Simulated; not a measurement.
Cartesian coordinates in Å:
```
N 0.987 -1.438 -0.009
Si 0.217 0.041 0.187
O 0.547 0.483 1.720
C -1.175 0.686 -0.748
O 0.253 1.106 -1.052
H 1.350 -1.965 0.765
H 1.130 -1.870 -0.903
H 0.098 1.261 2.055
H -1.782 1.532 -0.425
H -1.624 0.163 -1.590
```

Total charge 0; spin multiplicity 1.

Problem. List the ωB97M-V/def2-TZVPP orbital energies in eV (the Gaussian-basis code of the program). (An estimate is asked.)

Solution. The calculation gave: Occupied: -1807.60, -526.44, -525.56, -394.36, -282.04, -148.54, -102.68, -102.67, -102.63, -31.33, -30.39, -26.75, -20.62, -18.53, -16.83, -15.75, -15.29, -14.54, -13.67, -13.24, -12.59, -10.94, -10.43, -9.34. Lowest empty: 2.00, 2.72, 3.39, 3.59, 4.06, 4.34, 4.80, 5.33.

Wall times of runs on this molecule (10 atoms): B97M-V/def2-TZVPP single point, 5 s; wB97M-V/def2-TZVPP single point, 8 s. They ran on 4 threads of Intel Xeon Platinum 8375C. The hosts were shared, and the program was a development build.
